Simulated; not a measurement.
Species: SeCl, charge 1, multiplicity 1. SMILES: Cl[Se+]
Geometry from a B3LYP-D3(BJ)/def2-TZVP optimisation:
```xyz
2

Se     0.0000     0.0000    -0.6808
Cl     0.0000     0.0000     1.3615
```
Charge +1, spin multiplicity 1. This closed-shell singlet, with both π* electrons in one orbital, is an excited state: like O2 and SO, SeCl+ has a triplet ground state. All values below start from the singlet and so exceed the electron affinity of the ground-state cation.

Property: vertical electron affinity (to the doublet state of charge +0; a negative value means that the extra electron is unbound and the number depends on the basis; each state is the SCF solution reached for its spin; for the singlet the Hartree-Fock reference is unstable and T1 is 0.028), in eV. Correlated levels leave the core frozen; radicals and triplets are spin-unrestricted; no spin-orbit term is included. The frozen core is the preceding noble-gas configuration, with the filled d and f shells of earlier blocks. No relativistic terms. CBS marks a two-point X^-3 extrapolation of the correlation energy; Hartree-Fock from the larger set. The bracket is a focal-point correction in the basis named.

```
level                                                        program  vertical electron affinity (eV)
-----------------------------------------------------------  -------  -------------------------------
SVWN5/def2-TZVPD                                             unnamed                            10.28
PBE/def2-TZVPD                                               unnamed                            10.18
r2SCAN/def2-TZVPD                                            unnamed                       (withheld)
SCS-MP2/def2-SVPD                                            unnamed                            10.18
CCSD/def2-TZVPPD                                             unnamed                       (withheld)
RI-MP2/CBS(def2-TZVPPD,def2-QZVPPD)+[CCSD(T)-MP2]/def2-SVPD  unnamed                            10.16
CCSD(T)/CBS(def2-TZVPPD,def2-QZVPPD)                         unnamed                            10.28
```

Q: Some entries are withheld; supply them.

A: 
- r2SCAN/def2-TZVPD, vertical electron affinity (eV): 10.49
- CCSD/def2-TZVPPD, vertical electron affinity (eV): 10.23
